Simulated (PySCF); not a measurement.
PySCF job for C2H6OSi2, SMILES C#C[SiH2][SiH2]O, ωB97X/def2-TZVP. The structure is a stationary point at ωB97X-D3(BJ)/def2-SVP. The structure was generated by enumeration, and PubChem lists no compound with its InChIKey, so it may never have been made. Other conformers were not sampled.

```python
import numpy as np
from pyscf import gto, scf, dft, lo
from pyscf.data import radii
from pyscf.prop.polarizability import rks as pol

mol = gto.M(
    atom='''
    C     0.55127618    2.61198064    0.35245209
    C     0.83413354    1.43597441    0.47604167
    Si    1.11897244   -0.39045315    0.58909602
    Si   -0.92187959   -1.20971156   -0.21117468
    O    -1.40438998   -0.12441955   -1.38825508
    H     0.32126108    3.66035977    0.25586677
    H     1.43211012   -0.75527927    1.99979126
    H     2.27731789   -0.74288353   -0.28012670
    H    -0.81809086   -2.55156991   -0.84384722
    H    -1.89011429   -1.29318223    0.92449452
    H    -1.15912252    0.79248706   -1.21199944
    ''',
    basis='def2-TZVP',
    charge=0,
    spin=0,
    max_memory=1600,
    verbose=4,
)
mf = dft.RKS(mol, xc='wb97x').density_fit(auxbasis='def2-universal-jkfit')
mf.grids.level = 3
mf.conv_tol = 1e-10
mf.max_cycle = 100
mf.kernel()
mf.analyze()

# [left out here: the lines that compute and print the populations, bond orders, multipoles, ESP charges and polarizability]
```

Output:

```
PySCF version 2.14.0

[INPUT] verbose = 4
[INPUT] num. atoms = 11
[INPUT] num. electrons = 54
[INPUT] charge = 0
[INPUT] spin (= nelec alpha-beta = 2S) = 0
[INPUT] symmetry False subgroup None
[INPUT] Mole.unit = angstrom
[INPUT] Symbol           X                Y                Z      unit          X                Y                Z       unit  Magmom
[INPUT]  1 C      0.551276180000   2.611980640000   0.352452090000 AA    1.041760999196   4.935928052266   0.666037922131 Bohr   0.0
[INPUT]  2 C      0.834133540000   1.435974410000   0.476041670000 AA    1.576283941914   2.713598356784   0.899588380181 Bohr   0.0
[INPUT]  3 Si     1.118972440000  -0.390453150000   0.589096020000 AA    2.114551452536  -0.737849517974   1.113230138871 Bohr   0.0
[INPUT]  4 Si    -0.921879590000  -1.209711560000  -0.211174680000 AA   -1.742099944926  -2.286023538120  -0.399062309643 Bohr   0.0
[INPUT]  5 O     -1.404389980000  -0.124419550000  -1.388255080000 AA   -2.653912434283  -0.235118874042  -2.623421892236 Bohr   0.0
[INPUT]  6 H      0.321261080000   3.660359770000   0.255866770000 AA    0.607095455682   6.917077482676   0.483518119677 Bohr   0.0
[INPUT]  7 H      1.432110120000  -0.755279270000   1.999791260000 AA    2.706295907018  -1.427270967861   3.779057787699 Bohr   0.0
[INPUT]  8 H      2.277317890000  -0.742883530000  -0.280126700000 AA    4.303507110672  -1.403846414150  -0.529362743178 Bohr   0.0
[INPUT]  9 H     -0.818090860000  -2.551569910000  -0.843847220000 AA   -1.545967670410  -4.821768317581  -1.594640136776 Bohr   0.0
[INPUT] 10 H     -1.890114290000  -1.293182230000   0.924494520000 AA   -3.571798352227  -2.443760243854   1.747041446461 Bohr   0.0
[INPUT] 11 H     -1.159122520000   0.792487060000  -1.211999440000 AA   -2.190424107616   1.497583500662  -2.290347004726 Bohr   0.0

nuclear repulsion = 255.27503820988
number of shells = 83
number of NR pGTOs = 312
number of NR cGTOs = 203
basis = def2-TZVP
ecp = {}


[settings echo left out]
[...]
MO #160 energy= 3.0333460712852    occ= 0
MO #161 energy= 3.03855310528832   occ= 0
MO #162 energy= 3.05568681004949   occ= 0
MO #163 energy= 3.09526272039731   occ= 0
MO #164 energy= 3.14268338421756   occ= 0
MO #165 energy= 3.21790873301419   occ= 0
MO #166 energy= 3.23584041490068   occ= 0
MO #167 energy= 3.27111526827002   occ= 0
MO #168 energy= 3.28872809050075   occ= 0
MO #169 energy= 3.47245006045065   occ= 0
MO #170 energy= 3.49995402646809   occ= 0
MO #171 energy= 3.72140623801154   occ= 0
MO #172 energy= 3.72643314369539   occ= 0
MO #173 energy= 3.8320610774968    occ= 0
MO #174 energy= 3.83485711976106   occ= 0
MO #175 energy= 3.93930408551486   occ= 0
MO #176 energy= 4.26651376734753   occ= 0
MO #177 energy= 4.72802000345902   occ= 0
MO #178 energy= 4.73313490112081   occ= 0
MO #179 energy= 4.83847512831406   occ= 0
MO #180 energy= 5.24351632043052   occ= 0
MO #181 energy= 5.24917727842889   occ= 0
MO #182 energy= 5.29382303671686   occ= 0
MO #183 energy= 5.29788495864761   occ= 0
MO #184 energy= 5.33761127626661   occ= 0
MO #185 energy= 5.50879274780259   occ= 0
MO #186 energy= 5.56079776139453   occ= 0
MO #187 energy= 6.26111402790756   occ= 0
MO #188 energy= 6.26999506124585   occ= 0
MO #189 energy= 6.29909912456904   occ= 0
MO #190 energy= 6.37176511884363   occ= 0
MO #191 energy= 6.46023286396308   occ= 0
MO #192 energy= 6.52331522744313   occ= 0
MO #193 energy= 6.5979266734737    occ= 0
MO #194 energy= 6.65457499309201   occ= 0
MO #195 energy= 6.66624766214664   occ= 0
MO #196 energy= 6.7634224574295    occ= 0
MO #197 energy= 6.97962700440735   occ= 0
MO #198 energy= 7.11325123752614   occ= 0
MO #199 energy= 11.012761388044    occ= 0
MO #200 energy= 11.343952209065    occ= 0
MO #201 energy= 22.17348783817     occ= 0
MO #202 energy= 22.8108636771731   occ= 0
MO #203 energy= 43.5196820276418   occ= 0
 ** Mulliken pop on meta-lowdin orthogonal AOs  **
 ** Mulliken pop  **
pop of  0 C 1s            1.99991
pop of  0 C 2s            1.01802
pop of  0 C 3s            0.00526
pop of  0 C 4s            0.00044
pop of  0 C 5s            0.00015
pop of  0 C 2px           1.00041
pop of  0 C 2py           1.14276
pop of  0 C 2pz           0.98028
pop of  0 C 3px           0.00105
pop of  0 C 3py           0.00501
pop of  0 C 3pz           0.00058
pop of  0 C 4px           0.00070
pop of  0 C 4py           0.00137
pop of  0 C 4pz           0.00063
pop of  0 C 3dxy          0.00091
pop of  0 C 3dyz          0.00058
pop of  0 C 3dz^2         0.00078
pop of  0 C 3dxz          0.00002
pop of  0 C 3dx2-y2       0.00195
pop of  0 C 4dxy          0.00018
pop of  0 C 4dyz          0.00019
pop of  0 C 4dz^2         0.00005
pop of  0 C 4dxz          0.00004
pop of  0 C 4dx2-y2       0.00016
pop of  0 C 4f-3          0.00127
pop of  0 C 4f-2          0.00005
pop of  0 C 4f-1          0.00105
pop of  0 C 4f+0          0.00016
pop of  0 C 4f+1          0.00007
pop of  0 C 4f+2          0.00022
pop of  0 C 4f+3          0.00092
pop of  1 C 1s            1.99991
pop of  1 C 2s            1.08049
pop of  1 C 3s            0.00460
pop of  1 C 4s            0.00109
pop of  1 C 5s            0.00024
pop of  1 C 2px           0.99850
pop of  1 C 2py           1.18440
pop of  1 C 2pz           0.99708
pop of  1 C 3px           0.00253
pop of  1 C 3py           0.00317
pop of  1 C 3pz           0.00206
pop of  1 C 4px           0.00077
pop of  1 C 4py           0.00231
pop of  1 C 4pz           0.00047
pop of  1 C 3dxy          0.00063
pop of  1 C 3dyz          0.00026
pop of  1 C 3dz^2         0.00126
pop of  1 C 3dxz          0.00026
pop of  1 C 3dx2-y2       0.00275
pop of  1 C 4dxy          0.00055
pop of  1 C 4dyz          0.00062
pop of  1 C 4dz^2         0.00013
pop of  1 C 4dxz          0.00006
pop of  1 C 4dx2-y2       0.00024
pop of  1 C 4f-3          0.00129
pop of  1 C 4f-2          0.00007
pop of  1 C 4f-1          0.00095
pop of  1 C 4f+0          0.00022
pop of  1 C 4f+1          0.00007
pop of  1 C 4f+2          0.00031
pop of  1 C 4f+3          0.00081
pop of  2 Si 1s           1.99999
pop of  2 Si 2s           1.99969
pop of  2 Si 3s           1.06810
pop of  2 Si 4s           0.00256
pop of  2 Si 5s           0.00025
pop of  2 Si 2px          1.99986
pop of  2 Si 2py          1.99985
pop of  2 Si 2pz          1.99986
pop of  2 Si 3px          0.91889
pop of  2 Si 3py          0.69515
pop of  2 Si 3pz          0.86471
pop of  2 Si 4px          0.00908
pop of  2 Si 4py          0.00745
pop of  2 Si 4pz          0.00846
pop of  2 Si 5px          0.00028
pop of  2 Si 5py          0.00150
pop of  2 Si 5pz          0.00033
pop of  2 Si 6px          0.00003
pop of  2 Si 6py          0.00010
pop of  2 Si 6pz          0.00004
pop of  2 Si 3dxy         0.00724
pop of  2 Si 3dyz         0.00474
pop of  2 Si 3dz^2        0.00854
pop of  2 Si 3dxz         0.00766
pop of  2 Si 3dx2-y2      0.00713
pop of  2 Si 4dxy         0.00075
pop of  2 Si 4dyz         0.00060
pop of  2 Si 4dz^2        0.00180
pop of  2 Si 4dxz         0.00175
pop of  2 Si 4dx2-y2      0.00191
pop of  2 Si 4f-3         0.00096
pop of  2 Si 4f-2         0.00016
pop of  2 Si 4f-1         0.00034
pop of  2 Si 4f+0         0.00087
pop of  2 Si 4f+1         0.00058
pop of  2 Si 4f+2         0.00037
pop of  2 Si 4f+3         0.00016
pop of  3 Si 1s           1.99999
pop of  3 Si 2s           1.99970
pop of  3 Si 3s           1.02763
pop of  3 Si 4s           0.00337
pop of  3 Si 5s           0.00029
pop of  3 Si 2px          1.99987
pop of  3 Si 2py          1.99986
pop of  3 Si 2pz          1.99986
pop of  3 Si 3px          0.81855
pop of  3 Si 3py          0.69237
pop of  3 Si 3pz          0.67460
pop of  3 Si 4px          0.01134
pop of  3 Si 4py          0.00865
pop of  3 Si 4pz          0.01182
pop of  3 Si 5px          0.00040
pop of  3 Si 5py          0.00091
pop of  3 Si 5pz          0.00118
pop of  3 Si 6px          0.00003
pop of  3 Si 6py          0.00009
pop of  3 Si 6pz          0.00009
pop of  3 Si 3dxy         0.00834
pop of  3 Si 3dyz         0.00911
pop of  3 Si 3dz^2        0.01144
pop of  3 Si 3dxz         0.01280
pop of  3 Si 3dx2-y2      0.01251
pop of  3 Si 4dxy         0.00080
pop of  3 Si 4dyz         0.00228
pop of  3 Si 4dz^2        0.00111
pop of  3 Si 4dxz         0.00288
pop of  3 Si 4dx2-y2      0.00219
pop of  3 Si 4f-3         0.00052
pop of  3 Si 4f-2         0.00067
pop of  3 Si 4f-1         0.00046
pop of  3 Si 4f+0         0.00010
pop of  3 Si 4f+1         0.00071
pop of  3 Si 4f+2         0.00151
pop of  3 Si 4f+3         0.00019
pop of  4 O 1s            1.99996
pop of  4 O 2s            1.63028
pop of  4 O 3s            0.00229
pop of  4 O 4s            0.00100
pop of  4 O 5s            0.00007
pop of  4 O 2px           1.86485
pop of  4 O 2py           1.43356
pop of  4 O 2pz           1.78873
pop of  4 O 3px           0.00726
pop of  4 O 3py           0.00381
pop of  4 O 3pz           0.00495
pop of  4 O 4px           0.00042
pop of  4 O 4py           0.00080
pop of  4 O 4pz           0.00097
pop of  4 O 3dxy          0.00143
pop of  4 O 3dyz          0.00335
pop of  4 O 3dz^2         0.00294
pop of  4 O 3dxz          0.00312
pop of  4 O 3dx2-y2       0.00184
pop of  4 O 4dxy          0.00015
pop of  4 O 4dyz          0.00039
pop of  4 O 4dz^2         0.00033
pop of  4 O 4dxz          0.00040
pop of  4 O 4dx2-y2       0.00014
pop of  4 O 4f-3          0.00025
pop of  4 O 4f-2          0.00007
pop of  4 O 4f-1          0.00023
pop of  4 O 4f+0          0.00005
pop of  4 O 4f+1          0.00004
pop of  4 O 4f+2          0.00018
pop of  4 O 4f+3          0.00027
pop of  5 H 1s            0.81142
pop of  5 H 2s            0.00742
pop of  5 H 3s            0.00388
pop of  5 H 2px           0.00013
pop of  5 H 2py           0.00111
pop of  5 H 2pz           0.00008
pop of  6 H 1s            1.07104
pop of  6 H 2s            0.00313
pop of  6 H 3s            0.00050
pop of  6 H 2px           0.00024
pop of  6 H 2py           0.00024
pop of  6 H 2pz           0.00363
pop of  7 H 1s            1.07081
pop of  7 H 2s            0.00316
pop of  7 H 3s            0.00047
pop of  7 H 2px           0.00244
pop of  7 H 2py           0.00024
pop of  7 H 2pz           0.00140
pop of  8 H 1s            1.09249
pop of  8 H 2s            0.00306
pop of  8 H 3s            0.00070
pop of  8 H 2px           0.00007
pop of  8 H 2py           0.00355
pop of  8 H 2pz           0.00112
pop of  9 H 1s            1.11067
pop of  9 H 2s            0.00298
pop of  9 H 3s            0.00129
pop of  9 H 2px           0.00237
pop of  9 H 2py           0.00013
pop of  9 H 2pz           0.00251
pop of  10 H 1s           0.63373
pop of  10 H 2s           0.00694
pop of  10 H 3s           0.00593
pop of  10 H 2px          0.00157
pop of  10 H 2py          0.00082
pop of  10 H 2pz          0.00146
 [note: PySCF takes these on meta-Lowdin orbitals]
 ** Mulliken atomic charges  **
charge of    0C =     -0.16514
charge of    1C =     -0.28809
charge of    2Si =      0.37828
charge of    3Si =      0.68181
charge of    4O =     -0.75413
charge of    5H =      0.17595
charge of    6H =     -0.07878
charge of    7H =     -0.07852
charge of    8H =     -0.10098
charge of    9H =     -0.11994
charge of   10H =      0.34956
Dipole moment(X, Y, Z, Debye):  0.46519,  0.94808,  0.77856
Mulliken charges [-0.1687 -0.2946  0.2272  0.3506 -0.537   0.2128 -0.0171 -0.0134 -0.0389
 -0.0501  0.3293] spin [0. 0. 0. 0. 0. 0. 0. 0. 0. 0. 0.]
lowdin charges [-0.1031 -0.2376  0.2028  0.0931 -0.1449  0.1326 -0.0201 -0.019  -0.0378
 -0.0436  0.1775] spin [0. 0. 0. 0. 0. 0. 0. 0. 0. 0. 0.]
meta_lowdin charges [-0.1651 -0.2881  0.3783  0.6818 -0.7541  0.176  -0.0788 -0.0785 -0.101
 -0.1199  0.3496] spin [0. 0. 0. 0. 0. 0. 0. 0. 0. 0. 0.]
IAO charges [-0.1959 -0.3319  0.4777  0.7921 -0.8051  0.2048 -0.1092 -0.1082 -0.1346
 -0.1573  0.3676] spin [0. 0. 0. 0. 0. 0. 0. 0. 0. 0. 0.]
bond order C1-C2: Mayer 2.772, Wiberg (Lowdin) 3.016
bond order C1-Si3: Mayer 0.083, Wiberg (Lowdin) 0.291
bond order C2-Si3: Mayer 0.886, Wiberg (Lowdin) 1.163
bond order C2-Si4: Mayer 0.011, Wiberg (Lowdin) 0.117
bond order Si3-Si4: Mayer 0.929, Wiberg (Lowdin) 1.055
bond order Si4-O5: Mayer 1.149, Wiberg (Lowdin) 1.664
bond order C1-H6: Mayer 0.936, Wiberg (Lowdin) 0.917
bond order C2-H6: Mayer 0.025, Wiberg (Lowdin) 0.120
bond order Si3-H7: Mayer 0.949, Wiberg (Lowdin) 0.922
bond order Si3-H8: Mayer 0.953, Wiberg (Lowdin) 0.919
bond order Si4-H9: Mayer 0.952, Wiberg (Lowdin) 0.944
bond order Si4-H10: Mayer 0.932, Wiberg (Lowdin) 0.940
bond order Si4-H11: Mayer 0.026, Wiberg (Lowdin) 0.109
bond order O5-H11: Mayer 0.870, Wiberg (Lowdin) 1.011
dipole / D [0.4652 0.9481 0.7786] traceless quadrupole (Buckingham) / D A [[-5.4805 -3.6396 -2.6416]
 [-3.6396 11.7068 -2.86  ]
 [-2.6416 -2.86   -6.2263]]
ESP charges [-0.4143  0.007  -0.0093  0.4672 -0.5982  0.3174  0.0036  0.0065 -0.0644
 -0.1004  0.3849]
Isotropic polarizability 77.6759571109
Polarizability anisotropy 27.6129053457
 [note: in bohr^3; PySCF takes this anisotropy from the diagonal elements only. The off-diagonal ones (xy 2.02, xz 4.77, yz 0.32) are left out, so the rotation-invariant anisotropy is somewhat larger]
```

The calculation finished and met its thresholds.

Cost: around 90 core-seconds (rough).
